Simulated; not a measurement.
All-electron atom: Fm8+ in [Rn] 5f6. Calculated with a radial shooting solver on a logarithmic mesh with Libxc functionals: scalar-relativistic Kohn-Sham, PBEsol, spin-polarised, spherical densities, finite nucleus; open shells are filled with parallel spins first (spin-orbit coupling, left out, can overturn this in heavy ions); Fermi nuclear charge, rms radius 5.89 fm (estimated from 0.836 A^(1/3) + 0.57 fm).

Normalised radial functions P(r) = r R(r), r in bohr:

```
   r/bohr * 6p up, o 6p down, + 5f up (the largest magnitude, 1.11, reaches the edge; | marks zero, & curves that meet)
0.0007777                             &
 0.001046                             &
 0.001406                             &
 0.001875                             &
 0.002521                             &
 0.003389                             +&
 0.004521                             +&
 0.006078                             +&
 0.008171                             + &
  0.01099                             +  &
  0.01465                             +   &
   0.0197                             +    &
  0.02649                             +    &
  0.03561                             +   &
   0.0475                             |+&
  0.06386                          &  |  +
  0.08585                      &      |    +
   0.1154                       &     |        +
    0.154                             |&           +
    0.207                             |        &     +
   0.2783                             |       &  +
   0.3712                         &   +
    0.499             + &             |
   0.6709  +                   &      |
    0.902  +                          |            &
    1.203          +                  |                        &
    1.617                   +         |                    &
    2.175                          +  |        &
    2.924                            +| &
      3.9                             &
    5.243                             &
```

6p up: eigenvalue -134.74 eV, 4 radial nodes at r = 0.0531, 0.150, 0.341, 0.746 bohr, <r> = 1.35 bohr, 90 % of the charge inside 1.90 bohr. 6p down: eigenvalue -132.18 eV, 4 radial nodes at r = 0.0531, 0.150, 0.341, 0.746 bohr, <r> = 1.37 bohr, 90 % of the charge inside 1.92 bohr. 5f up: eigenvalue -131.75 eV, 1 radial node at r = 0.368 bohr, <r> = 0.916 bohr, 90 % of the charge inside 1.38 bohr.

Timing: the calculation behind this needed 0.35 s of wall time on one thread (processor not recorded).
